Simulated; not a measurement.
Reactions of `O[SiH](O)C=C[SiH2]F`.

Program: an electronic-structure code. Geometries: PBE0-D4/def2-TZVP. ΔE: electronic, gas phase. CCSD(T)/CBS adds triple-zeta CCSD(T) − MP2 to the extrapolated MP2 energy (def2 sets, frozen cores). This one scheme is used for every species, atoms too. Double bonds are as drawn, so ΔE can hold a change between cis and trans. Functionals use def2-TZVPP. B3LYP here is the variant with VWN-RPA as its local correlation; programs differ in this. Open shells (•) are unrestricted, without spin–orbit coupling. Spin–orbit coupling would lower the free atoms: a little for C, F, O, Si. One conformer a species, not always the lowest.

```json
{"reaction": "`O[SiH](O)/C=C\\[SiH2]F` + `[SiH3]P` → `F[SiH2]P[SiH3]` + `C=C[SiH](O)O`", "PBE0-D4 (eV)": "-0.25", "PBE-D4 (eV)": "-0.25", "B3LYP-D4 (eV)": "-0.19", "r2SCAN-D4 (eV)": "-0.23"}
{"reaction": "`O[SiH](O)/C=C\\[SiH2]F` + `F[SiH3]` → `F[SiH2]/C=C\\[SiH2]F` + `O[SiH2]O`", "PBE0-D4 (eV)": "0.11", "PBE-D4 (eV)": "0.10", "B3LYP-D4 (eV)": "0.11", "r2SCAN-D4 (eV)": "0.10"}
{"reaction": "`O[SiH](O)/C=C\\[SiH2]F` → 2 C• + F• + 7 H• + 2 O• + 2 Si•", "PBE0-D4 (eV)": "57.10", "PBE-D4 (eV)": "58.17", "B3LYP-D4 (eV)": "57.30", "r2SCAN-D4 (eV)": "57.58"}
{"reaction": "`O[SiH](O)/C=C\\[SiH2]F` + `N[Si](F)(Cl)Cl` → `F[SiH2]N[Si](F)(Cl)Cl` + `C=C[SiH](O)O`", "PBE0-D4 (eV)": "-0.64", "PBE-D4 (eV)": "-0.60", "B3LYP-D4 (eV)": "-0.69", "r2SCAN-D4 (eV)": "-0.67"}
{"reaction": "`O[SiH](O)/C=C\\[SiH2]F` → `C=C[SiH](O)O` + `F[SiH]`", "PBE0-D4 (eV)": "2.27", "PBE-D4 (eV)": "2.15", "B3LYP-D4 (eV)": "2.10", "r2SCAN-D4 (eV)": "2.36"}
{"reaction": "`O[SiH](O)/C=C\\[SiH2]F` → `C=C[Si@@H](O)[Si@@H](O)F`", "PBE0-D4 (eV)": "0.20", "PBE-D4 (eV)": "0.15", "B3LYP-D4 (eV)": "0.24", "r2SCAN-D4 (eV)": "0.25"}
{"reaction": "`O[SiH](O)/C=C\\[SiH2]F` + `CN[SiH](O)O` → `CN([SiH2]F)[SiH](O)O` + `C=C[SiH](O)O`", "PBE0-D4 (eV)": "-0.66", "PBE-D4 (eV)": "-0.63", "B3LYP-D4 (eV)": "-0.70", "r2SCAN-D4 (eV)": "-0.70"}
```

Task: Give the CCSD(T)/CBS values in the same order. (Estimate.)

Result: The calculation gave: -0.22, 0.11, 57.73, -0.72, 2.16, 0.29, -0.73 eV.

Largest T1 diagnostic: 0.015, for `F[SiH]`.

Wall-clock times of runs on species here (3 to 15 atoms): PBE-D4/def2-TZVPP single point (13 runs), 0.45 to 9.5 s each on 2 to 4 threads, plus one NVIDIA H100 GPU for 4 of the runs; PBE0-D4/def2-TZVP vibrational analysis (8 runs), 3.7 s to 3.6 min each on 2 to 4 threads, plus one NVIDIA H100 GPU for one of the runs. They ran on various AMD EPYC and Arm Neoverse processors (where recorded). Some hosts and some GPUs were shared, and the program was a development build.
